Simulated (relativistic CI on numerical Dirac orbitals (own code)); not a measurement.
**Level scheme of Th LXXXVII**

Computed by Dirac-Coulomb-Breit CI, orbitals from a KLI potential per configuration, model QED (radiative potential, 1s self-energy scaled to tabulated hydrogen-like ionisation energies), unscaled Slater integrals (own radial code, finite nucleus).

Configurations in the expansion (outside the closed core 1s2): 2s2, 2s 2p, 2p2, 2p 3s, 2p 3p, 2s 3s, 2s 3p, 2s 3d, 2s 4s, 2s 4p, 2s 4d, 2s 4f, 2s 5s, 2s 5p, 3s2, 2s 5d, 2s 5f, 2s 5g, 3s 3p, 3p2. Levels of other configurations are missing.

```tsv
No.	Configuration	Term	J	E (eV)	%	Next component (%)	Landé g	jj configuration (%)
1	2s2	1S	0	0.0	99	1 2p2 3P		closed (99)
2	2s 2p	3P°	0	250.9	100			2s 2p1/2 (100)
3	2s 2p	3P°	1	290.8	69	31 1P°	1.262	2s 2p1/2 (100)
4	2p2	3P	0	687.9	67	32 1S		2p1/2^2 (99)
5	2s 2p	3P°	2	3957.0	100		1.439	2s 2p3/2 (100)
6	2s 2p	1P°	1	4075.7	69	31 3P°	1.108	2s 2p3/2 (100)
7	2p2	3P	1	4334.5	100		1.451	2p1/2 2p3/2 (100)
8	2p2	1D	2	4351.3	66	34 3P	1.108	2p1/2 2p3/2 (100)
9	2p2	3P	2	8061.1	66	34 1D	1.275	2p3/2^2 (100)
10	2p2	1S	0	8150.5	67	33 3P		2p3/2^2 (100)
11	2s 3s	3S	1	17559.1	100		1.944	2s 3s (100)
12	2s 3s	1S	0	17608.3	99			2s 3s (99)
13	2s 3p	3P°	1	17670.3	66	33 1P°	1.277	2s 3p1/2 (99)
14	2s 3p	3P°	0	17672.4	100			2s 3p1/2 (100)
15	2p 3s	3P°	0	17862.1	100			2p1/2 3s (100)
16	2p 3s	3P°	1	17865.2	66	33 1P°	1.278	2p1/2 3s (99)
17	2p 3p	3D	1	17927.4	74	22 1P	0.609	2p1/2 3p1/2 (100)
18	2p 3p	3P	0	18006.4	67	32 1S		2p1/2 3p1/2 (99)
19	2s 3p	3P°	2	18770.9	100		1.462	2s 3p3/2 (100)
20	2s 3p	1P°	1	18780.2	67	33 3P°	1.155	2s 3p3/2 (100)
21	2s 3d	3D	1	18811.4	100		0.489	2s 3d3/2 (100)
22	2s 3d	3D	2	18816.7	65	35 1D	1.069	2s 3d3/2 (100)
23	2p 3p	3D	2	19055.4	47	30 1D	1.120	2p1/2 3p3/2 (92)
24	2p 3p	3P	1	19060.2	49	30 3S	1.488	2p1/2 3p3/2 (100)
25	2s 3d	3D	3	19086.2	100		1.301	2s 3d5/2 (100)
26	2s 3d	1D	2	19111.8	59	33 3D	1.054	2s 3d5/2 (92)
27	2p 3s	3P°	2	21608.3	100		1.450	2p3/2 3s (100)
28	2p 3s	1P°	1	21621.1	67	33 3P°	1.104	2p3/2 3s (100)
29	2p 3p	3P	1	21705.4	51	29 3S	1.434	2p3/2 3p1/2 (100)
30	2p 3p	3D	2	21705.6	49	33 1D	1.118	2p3/2 3p1/2 (100)
31	2p 3p	3D	3	22785.0	100		1.293	2p3/2 3p3/2 (100)
32	2p 3p	1P	1	22786.5	55	38 3S	1.299	2p3/2 3p3/2 (100)
33	2p 3p	3P	2	22827.3	66	34 1D	1.290	2p3/2 3p3/2 (100)
34	2p 3p	1S	0	22864.6	67	33 3P		2p3/2 3p3/2 (100)
35	2s 4s	3S	1	23507.8	100		1.952	2s 4s (100)
36	2s 4s	1S	0	23525.9	100			2s 4s (100)
37	2s 4p	3P°	1	23551.0	67	33 1P°	1.285	2s 4p1/2 (100)
38	2s 4p	3P°	0	23551.5	100			2s 4p1/2 (100)
39	2s 4p	3P°	2	24008.8	100		1.470	2s 4p3/2 (100)
40	2s 4p	1P°	1	24011.9	67	33 3P°	1.168	2s 4p3/2 (100)
41	2s 4d	3D	1	24024.8	100		0.502	2s 4d3/2 (100)
42	2s 4d	3D	2	24026.9	64	36 1D	1.076	2s 4d3/2 (100)
43	2s 4d	3D	3	24142.2	100		1.309	2s 4d5/2 (100)
44	2s 4d	1D	2	24149.7	64	36 3D	1.059	2s 4d5/2 (100)
45	2s 4f	3F°	3	24152.1	58	42 1F°	1.024	2s 4f5/2 (100)
46	2s 4f	3F°	2	24152.9	100		0.664	2s 4f5/2 (100)
47	2s 4f	3F°	4	24207.6	100		1.229	2s 4f7/2 (100)
48	2s 4f	1F°	3	24209.5	58	42 3F°	1.031	2s 4f7/2 (100)
49	2s 5s	3S	1	26178.3	100		1.956	2s 5s (100)
50	2s 5s	1S	0	26186.4	100			2s 5s (100)
51	2s 5p	3P°	1	26199.5	67	33 1P°	1.288	2s 5p1/2 (100)
52	2s 5p	3P°	0	26199.8	100			2s 5p1/2 (100)
53	2s 5p	3P°	2	26431.1	100		1.474	2s 5p3/2 (100)
54	2s 5p	1P°	1	26432.4	67	33 3P°	1.175	2s 5p3/2 (100)
55	2s 5d	3D	1	26439.0	100		0.508	2s 5d3/2 (100)
56	2s 5d	3D	2	26440.0	63	37 1D	1.079	2s 5d3/2 (100)
57	2s 5d	3D	3	26499.3	100		1.313	2s 5d5/2 (100)
58	2s 5d	1D	2	26502.8	63	37 3D	1.065	2s 5d5/2 (100)
59	2s 5f	3F°	3	26504.2	59	41 1F°	1.028	2s 5f5/2 (100)
60	2s 5f	3F°	2	26504.4	100		0.670	2s 5f5/2 (100)
61	2s 5f	3F°	4	26532.6	100		1.233	2s 5f7/2 (100)
62	2s 5g	3G	4	26533.4	56	44 1G	1.010	2s 5g7/2 (100)
63	2s 5f	1F°	3	26533.7	59	41 3F°	1.035	2s 5f7/2 (100)
64	2s 5g	3G	3	26533.9	100		0.750	2s 5g7/2 (100)
65	2s 5g	3G	5	26550.4	100		1.185	2s 5g9/2 (100)
66	2s 5g	1G	4	26550.8	56	44 3G	1.021	2s 5g9/2 (100)
```

Energies count from the lowest computed level; ° marks odd parity. Filled j subshells are mostly left out of the jj labels.

The mean weight of the leading LS term, summed over parents, in these 66 levels is 80 %, and that of the leading jj configuration (from the same eigenvectors) 100 %, so jj coupling describes them better and the LS labels are nominal.

At this charge energies of transitions that change n are usually good to better than 1 %, and those within a shell (Δn = 0) to a few per cent.

LS names give the leading component of a level, which can be under half, so a name can repeat, a term be missing and a line seem to break the LS rules.

Cost: the calculation behind this took 1.1 s (wall time) on one thread (processor not recorded).
